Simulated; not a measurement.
Species: PbO, net charge 0, singlet state. SMILES: [O]=[Pb]

Atoms: Pb1, O2. Bonds: Pb1-O2.

Optimised bond lengths (Å) and angles (degrees) at several levels: SVWN5/def2-TZVP with the program; PBE/def2-TZVP with the program; B3LYP-D3(BJ)/def2-TZVP with the program.

```csv
coordinate,SVWN5/def2-TZVP,PBE/def2-TZVP,B3LYP-D3(BJ)/def2-TZVP
Pb1-O2,1.914,1.939,1.922
```
